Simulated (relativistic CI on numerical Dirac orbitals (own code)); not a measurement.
**Fl XXXII: q coefficients and field-shift factors**

Calculated at this level of theory: Dirac-Coulomb-Breit CI, orbitals from a KLI potential per configuration, derivatives by finite differences, unscaled Slater integrals, QED left out (own radial code, finite nucleus).

Configurations in the expansion (outside the closed core [Xe] 4f14 5d10): 5f³6s², 5f⁵, 5f⁴6s, 5f6s²6p², 5f²6s²6p, 5f6s²6d², 5f²6s²6d, 5f6s²6p6d. Levels of other configurations are missing.

With x = (α/α₀)² − 1 an excitation energy changes as ω = ω₀ + qx; K = 2q/ω₀ is the relative enhancement. Terms are leading LS components, so labels can repeat. The field-shift factor is F = δν/δ⟨r²⟩ for the transition from the lowest level.

Lowest level 5f⁵ ⁴G°5/2.

```csv
Level,ω₀ (cm⁻¹),q (cm⁻¹),K,F (GHz/fm²)
5f⁴6s ⁶I7/2,56609.9,-1.833e+06,-64.8,14400
5f⁵ ⁶H°7/2,56691.1,67310,2.37,17.4
5f⁵ ⁶H°5/2,62784.1,65450,2.08,16.4
5f⁵ ⁴F°3/2,66311.6,65200,1.97,19.8
5f⁴6s ⁶I9/2,71484.9,-1.824e+06,-51,14300
5f⁵ ⁶F°1/2,73676.4,69800,1.89,14.8
5f⁵ ⁶H°9/2,80206.7,71390,1.78,36.3
5f⁵ ²L°15/2,80974.6,61970,1.53,25.6
5f⁴6s ⁴F3/2,86774.2,-1.835e+06,-42.3,14300
5f⁵ ⁴I°11/2,87372.9,66710,1.53,42.1
5f⁵ ⁴I°13/2,90838.9,65790,1.45,43.4
5f⁴6s ⁴F5/2,91778.6,-1.83e+06,-39.9,14300
5f⁵ ⁶F°7/2,93117.4,76700,1.65,46.9
```

At this charge transitions that keep the count of f electrons are usually good to a few per cent. Terms inside the open d or f shell come out 10 to 20 % too wide with unscaled integrals. Levels that differ in their count of f electrons can be misplaced by several ten thousand cm⁻¹, since the correlation energy of f electrons is missing or only estimated; rates across such gaps can be off by orders of magnitude.
